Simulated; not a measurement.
Born–Oppenheimer molecular dynamics of C$_{4}$H$_{12}$FGa (18 atoms, charge 0, multiplicity 1). It starts at the highest image of a converged band. Of that band: Neighbouring images differ by up to 1.4 eV, so the band resolves the path poorly. A vibrational analysis at the climbing image gives one clearly imaginary mode, 536i cm⁻¹: a first-order saddle point.

Computed with RKS PBE/def2-SVP.

```
ensemble                      : NVE (velocity Verlet)
time step                     : 0.5 fs
steps asked                   : 200
starting velocities drawn for : 100 K
seed                          : 10032
```

Frames 5 fs apart, positions in Å, forces in eV/Å.

Velocities at 0 fs (Å/ps):

```
Ga 0.44 0.65 -0.14
C 1.32 -3.02 -0.85
H 19.29 -7.28 0.42
H 12.20 12.15 1.43
C -3.78 0.86 0.78
H 1.11 0.65 -0.10
H 0.92 -6.13 -7.52
H -0.46 -6.29 -5.59
C -3.00 -0.90 -3.46
H -1.35 18.81 19.04
H 8.18 -9.94 -7.21
H -11.41 6.27 6.09
C 0.17 1.98 -0.29
H -0.88 9.92 -3.65
H 4.23 -5.91 9.85
H -7.92 0.52 -21.43
F 1.07 -2.18 3.23
H -11.53 -4.04 2.71
```

```xyz
18
Properties=species:S:1:pos:R:3:forces:R:3 time_fs=0 energy_less_start_eV=0.000 T=100
Ga -0.181 -0.172 -0.030 -0.02 0.01 -0.03
C -0.237 0.187 2.106 -0.01 0.03 0.00
H -1.146 0.823 1.984 0.00 0.00 0.00
H -0.596 -0.539 2.877 0.00 -0.01 0.00
C 0.948 0.997 2.647 0.01 0.00 0.00
H 0.733 1.467 3.630 0.00 0.00 0.00
H 1.846 0.359 2.780 0.00 0.00 0.00
H 1.239 1.811 1.952 0.00 0.00 0.00
C 1.420 0.615 -0.875 0.00 0.00 0.00
H 1.624 0.122 -1.847 0.00 0.00 0.00
H 1.272 1.697 -1.072 0.00 0.00 0.00
H 2.310 0.498 -0.227 0.00 0.00 0.00
C -1.979 -0.523 -0.768 0.00 0.00 0.00
H -2.586 -1.120 -0.059 0.00 0.00 0.00
H -2.511 0.431 -0.962 0.00 0.00 0.00
H -1.915 -1.074 -1.728 0.00 0.00 0.00
F 0.436 -1.996 0.862 0.01 -0.01 0.00
H 0.164 -1.166 1.546 0.00 -0.03 0.02
18
Properties=species:S:1:pos:R:3:forces:R:3 time_fs=5 energy_less_start_eV=0.061 T=71
Ga -0.179 -0.169 -0.031 -0.15 -0.21 -0.07
C -0.226 0.172 2.101 -0.16 0.28 0.18
H -1.114 0.824 1.978 -0.33 0.00 0.00
H -0.557 -0.515 2.911 -0.23 -0.21 -0.04
C 0.933 0.999 2.649 0.66 -0.21 -0.40
H 0.736 1.472 3.633 -0.04 -0.01 -0.04
H 1.831 0.348 2.748 -0.02 0.14 0.18
H 1.236 1.787 1.929 -0.04 0.13 0.11
C 1.404 0.613 -0.884 0.19 0.26 0.04
H 1.643 0.149 -1.857 0.05 -0.28 0.00
H 1.298 1.691 -1.107 -0.20 0.17 0.10
H 2.263 0.523 -0.195 0.17 -0.12 -0.07
C -1.976 -0.518 -0.775 -0.13 -0.03 -0.20
H -2.600 -1.092 -0.064 0.05 -0.18 -0.02
H -2.508 0.443 -0.925 0.04 0.13 -0.08
H -1.955 -1.039 -1.767 0.05 0.12 0.39
F 0.441 -2.007 0.878 -0.11 0.05 -0.03
H 0.117 -1.190 1.558 0.23 -0.03 -0.06
18
Properties=species:S:1:pos:R:3:forces:R:3 time_fs=10 energy_less_start_eV=0.087 T=58
Ga -0.177 -0.167 -0.032 -0.31 -0.27 0.02
C -0.220 0.163 2.100 -1.15 0.46 0.35
H -1.141 0.817 1.975 0.35 -0.41 0.12
H -0.564 -0.531 2.925 -0.01 0.09 -0.47
C 0.929 0.998 2.644 0.41 0.06 -0.25
H 0.728 1.474 3.627 -0.06 -0.02 -0.05
H 1.823 0.360 2.756 0.25 -0.05 0.16
H 1.225 1.792 1.928 -0.01 0.12 0.07
C 1.392 0.617 -0.891 0.70 0.21 -0.58
H 1.667 0.117 -1.872 -0.23 0.22 0.75
H 1.282 1.709 -1.120 -0.11 -0.33 0.12
H 2.248 0.525 -0.183 -0.01 -0.02 -0.23
C -1.975 -0.511 -0.782 -0.38 0.56 0.64
H -2.602 -1.098 -0.076 0.12 -0.02 -0.10
H -2.494 0.476 -0.904 0.16 -0.22 0.00
H -1.984 -0.996 -1.761 0.12 -0.27 -0.41
F 0.445 -2.017 0.894 -0.07 -0.10 -0.12
H 0.120 -1.222 1.559 0.23 -0.01 0.00
18
Properties=species:S:1:pos:R:3:forces:R:3 time_fs=15 energy_less_start_eV=0.079 T=62
Ga -0.177 -0.165 -0.033 -0.29 -0.18 0.21
C -0.230 0.162 2.103 0.43 0.16 -0.52
H -1.138 0.756 1.992 -0.63 0.59 -0.04
H -0.583 -0.553 2.862 -0.03 -0.46 0.32
C 0.934 0.997 2.634 0.29 -0.07 0.21
H 0.707 1.472 3.612 -0.02 0.01 0.04
H 1.852 0.374 2.794 -0.23 0.19 -0.12
H 1.211 1.820 1.944 0.04 -0.07 -0.03
C 1.391 0.625 -0.902 0.02 -0.11 0.98
H 1.661 0.091 -1.800 0.10 -0.38 -0.97
H 1.236 1.687 -1.112 -0.05 0.44 -0.19
H 2.242 0.523 -0.211 0.23 0.12 0.17
C -1.980 -0.497 -0.781 0.28 -0.54 -0.61
H -2.586 -1.118 -0.101 -0.13 -0.05 0.12
H -2.460 0.486 -0.889 -0.28 0.29 -0.05
H -1.984 -0.991 -1.800 0.12 0.34 0.64
F 0.448 -2.029 0.908 0.12 -0.36 -0.26
H 0.173 -1.254 1.561 0.02 0.09 0.08
18
Properties=species:S:1:pos:R:3:forces:R:3 time_fs=20 energy_less_start_eV=0.117 T=44
Ga -0.177 -0.164 -0.033 -0.32 -0.06 0.44
C -0.239 0.165 2.099 -0.76 0.19 -0.18
H -1.205 0.776 2.012 0.81 -0.33 0.16
H -0.593 -0.638 2.831 0.36 0.52 -0.30
C 0.943 0.996 2.629 -0.78 0.38 0.48
H 0.684 1.471 3.603 0.09 0.00 0.00
H 1.856 0.412 2.813 0.23 -0.29 -0.13
H 1.204 1.836 1.953 0.03 -0.12 -0.11
C 1.394 0.631 -0.902 0.50 -0.43 -0.77
H 1.654 0.034 -1.853 -0.33 0.85 0.89
H 1.188 1.714 -1.138 0.24 -0.58 -0.04
H 2.272 0.548 -0.220 -0.15 0.18 -0.16
C -1.982 -0.488 -0.785 -0.15 0.60 0.88
H -2.587 -1.137 -0.111 0.06 0.25 -0.11
H -2.470 0.524 -0.881 0.07 -0.52 0.06
H -1.956 -0.944 -1.766 0.05 -0.33 -0.82
F 0.452 -2.045 0.919 0.18 -0.25 -0.16
H 0.232 -1.270 1.576 -0.14 -0.05 -0.11
18
Properties=species:S:1:pos:R:3:forces:R:3 time_fs=25 energy_less_start_eV=0.099 T=53
Ga -0.178 -0.163 -0.032 -0.18 0.24 0.54
C -0.256 0.171 2.089 1.44 0.19 -0.67
H -1.161 0.768 2.061 -0.78 0.54 0.02
H -0.539 -0.648 2.767 -0.10 -0.30 0.51
C 0.940 1.000 2.632 -0.24 -0.23 0.11
H 0.681 1.472 3.600 0.10 0.05 0.13
H 1.879 0.407 2.798 -0.41 0.08 -0.15
H 1.204 1.827 1.940 0.01 -0.04 -0.02
C 1.403 0.630 -0.909 -0.42 0.10 1.22
H 1.600 0.101 -1.812 0.44 -0.78 -1.32
H 1.181 1.664 -1.180 -0.10 0.59 -0.09
H 2.285 0.611 -0.251 0.17 -0.01 0.07
C -1.984 -0.473 -0.781 0.61 -0.72 -0.98
H -2.587 -1.120 -0.130 -0.15 -0.21 0.13
H -2.486 0.494 -0.866 -0.29 0.50 -0.09
H -1.922 -0.930 -1.823 -0.14 0.34 0.84
F 0.459 -2.064 0.928 0.21 -0.25 -0.19
H 0.261 -1.296 1.569 -0.16 -0.10 -0.07
18
Properties=species:S:1:pos:R:3:forces:R:3 time_fs=30 energy_less_start_eV=0.097 T=54
Ga -0.181 -0.162 -0.029 -0.11 0.49 0.55
C -0.254 0.183 2.069 -0.32 0.43 0.37
H -1.202 0.818 2.118 0.58 -0.61 -0.08
H -0.493 -0.677 2.776 -0.06 0.47 -0.24
C 0.930 1.002 2.637 -0.44 0.18 -0.28
H 0.701 1.480 3.618 0.06 -0.09 -0.11
H 1.842 0.399 2.756 0.23 -0.26 0.10
H 1.206 1.808 1.924 -0.02 0.08 0.12
C 1.407 0.628 -0.906 0.03 -0.04 -1.55
H 1.610 0.087 -1.910 -0.01 0.50 1.28
H 1.165 1.683 -1.228 0.05 -0.45 0.30
H 2.324 0.673 -0.279 -0.12 -0.17 -0.15
C -1.978 -0.466 -0.788 -0.54 0.66 0.97
H -2.604 -1.128 -0.139 0.25 0.11 -0.21
H -2.535 0.516 -0.864 0.41 -0.47 0.05
H -1.914 -0.878 -1.781 -0.06 -0.48 -0.98
F 0.469 -2.087 0.934 0.21 -0.40 -0.38
H 0.252 -1.339 1.556 -0.15 0.04 0.26
18
Properties=species:S:1:pos:R:3:forces:R:3 time_fs=35 energy_less_start_eV=0.066 T=69
Ga -0.183 -0.158 -0.024 0.19 0.46 0.46
C -0.253 0.202 2.054 0.42 -0.07 0.21
H -1.177 0.779 2.157 -0.61 0.25 -0.16
H -0.466 -0.635 2.761 -0.16 -0.22 0.10
C 0.915 1.005 2.637 0.65 -0.28 -0.53
H 0.732 1.472 3.623 -0.14 -0.04 0.11
H 1.823 0.355 2.729 -0.21 0.25 0.07
H 1.206 1.809 1.932 0.06 0.16 0.08
C 1.410 0.626 -0.922 -0.27 0.40 1.00
H 1.637 0.124 -1.837 0.32 -0.82 -1.22
H 1.149 1.652 -1.224 -0.15 0.38 0.00
H 2.342 0.698 -0.327 -0.13 -0.14 0.16
C -1.978 -0.454 -0.787 0.43 -0.86 -1.21
H -2.584 -1.133 -0.173 -0.13 -0.26 0.22
H -2.525 0.488 -0.856 -0.21 0.61 -0.01
H -1.926 -0.883 -1.843 -0.06 0.32 0.86
F 0.480 -2.114 0.936 -0.06 0.14 0.03
H 0.214 -1.388 1.582 0.08 -0.29 -0.16
18
Properties=species:S:1:pos:R:3:forces:R:3 time_fs=40 energy_less_start_eV=0.049 T=77
Ga -0.185 -0.154 -0.017 0.28 0.45 0.37
C -0.248 0.220 2.044 -1.03 -0.11 0.22
H -1.232 0.763 2.156 0.40 -0.04 -0.22
H -0.470 -0.625 2.754 0.01 -0.11 -0.13
C 0.909 1.005 2.627 0.34 0.46 -0.03
H 0.735 1.449 3.638 -0.13 -0.14 -0.15
H 1.786 0.345 2.719 0.34 -0.05 0.04
H 1.216 1.841 1.961 0.01 -0.02 0.07
C 1.410 0.628 -0.933 0.06 -0.54 -1.06
H 1.701 0.061 -1.890 -0.47 0.63 0.85
H 1.110 1.669 -1.213 0.15 -0.23 -0.08
H 2.337 0.693 -0.338 -0.03 -0.01 0.29
C -1.975 -0.452 -0.800 -0.49 0.32 0.85
H -2.573 -1.168 -0.180 0.14 0.33 -0.10
H -2.527 0.533 -0.845 0.28 -0.52 0.11
H -1.948 -0.851 -1.803 0.08 -0.31 -0.95
F 0.492 -2.140 0.938 0.04 -0.31 -0.32
H 0.186 -1.485 1.593 0.00 0.18 0.24
18
Properties=species:S:1:pos:R:3:forces:R:3 time_fs=45 energy_less_start_eV=0.008 T=96
Ga -0.186 -0.147 -0.009 0.34 0.32 0.16
C -0.260 0.236 2.037 -0.46 -0.57 -0.12
H -1.240 0.760 2.112 0.09 0.21 0.04
H -0.476 -0.643 2.724 0.04 0.19 -0.18
C 0.912 1.012 2.617 0.38 -0.14 0.23
H 0.708 1.401 3.634 -0.04 0.07 0.13
H 1.800 0.342 2.715 -0.08 0.21 -0.08
H 1.228 1.876 2.001 -0.04 0.02 -0.12
C 1.409 0.622 -0.955 -0.18 0.26 1.16
H 1.690 0.080 -1.849 0.11 -0.35 -0.78
H 1.099 1.657 -1.223 0.17 -0.06 -0.11
H 2.311 0.685 -0.293 -0.36 0.01 -0.16
C -1.976 -0.449 -0.807 0.54 -0.71 -0.91
H -2.549 -1.155 -0.192 -0.27 -0.17 0.19
H -2.494 0.517 -0.814 -0.29 0.40 -0.01
H -1.956 -0.848 -1.869 0.02 0.32 0.73
F 0.503 -2.169 0.937 -0.18 0.08 0.12
H 0.167 -1.562 1.633 0.21 -0.09 -0.28
18
Properties=species:S:1:pos:R:3:forces:R:3 time_fs=50 energy_less_start_eV=0.009 T=96
Ga -0.186 -0.140 -0.001 0.12 0.31 -0.09
C -0.279 0.242 2.027 0.51 0.21 -0.69
H -1.230 0.807 2.075 -0.09 0.15 0.19
H -0.480 -0.639 2.668 -0.21 -0.24 0.35
C 0.920 1.018 2.611 -0.42 -0.02 0.36
H 0.677 1.364 3.644 0.20 0.08 -0.12
H 1.815 0.373 2.696 0.08 -0.06 -0.05
H 1.228 1.909 2.021 -0.17 -0.10 -0.03
C 1.405 0.617 -0.963 -0.62 -0.63 -0.49
H 1.681 0.062 -1.905 -0.06 0.25 0.61
H 1.121 1.642 -1.260 0.00 0.24 -0.07
H 2.238 0.679 -0.261 0.56 -0.01 0.14
C -1.972 -0.456 -0.823 -0.20 0.33 1.05
H -2.566 -1.154 -0.181 0.10 0.14 -0.28
H -2.497 0.540 -0.782 0.17 -0.38 -0.09
H -1.956 -0.804 -1.852 -0.02 -0.23 -0.62
F 0.513 -2.198 0.936 0.10 -0.36 -0.40
H 0.185 -1.639 1.637 -0.05 0.32 0.23
18
Properties=species:S:1:pos:R:3:forces:R:3 time_fs=55 energy_less_start_eV=0.011 T=95
Ga -0.185 -0.131 0.007 -0.11 0.16 -0.35
C -0.290 0.250 2.006 0.12 0.15 0.33
H -1.230 0.878 2.077 0.43 -0.42 0.08
H -0.523 -0.654 2.664 -0.04 0.54 -0.21
C 0.921 1.022 2.611 -0.45 -0.40 -0.04
H 0.685 1.349 3.642 0.13 0.11 0.14
H 1.840 0.397 2.664 -0.09 -0.01 -0.04
H 1.191 1.924 2.028 -0.09 0.02 -0.08
C 1.390 0.605 -0.972 0.13 0.55 0.54
H 1.675 0.061 -1.890 0.12 -0.18 0.08
H 1.149 1.656 -1.304 0.07 -0.44 0.25
H 2.244 0.671 -0.234 -0.29 -0.06 -0.65
C -1.968 -0.460 -0.827 0.31 -0.10 -0.39
H -2.577 -1.143 -0.215 -0.14 -0.30 0.03
H -2.483 0.518 -0.772 -0.09 0.22 -0.10
H -1.960 -0.786 -1.902 0.01 0.09 0.56
F 0.523 -2.230 0.931 -0.16 0.22 0.20
H 0.207 -1.670 1.657 0.16 -0.14 -0.35
```

Of the whole run (100 fs, mean temperature of the second half 79 K): The conserved energy stayed within 0.11 meV per atom of its start (net change 0.069 meV per atom), so the integration is sound. A run of 0.1 ps of so small a system gives no equilibrium averages. The orbitals stay closed-shell, which can raise the energy where a bond breaks towards radicals; this wasn't checked here.

Run time: 6.5 min on 4 threads of Arm Neoverse V2 (shared host), peak memory 0.25 GiB.
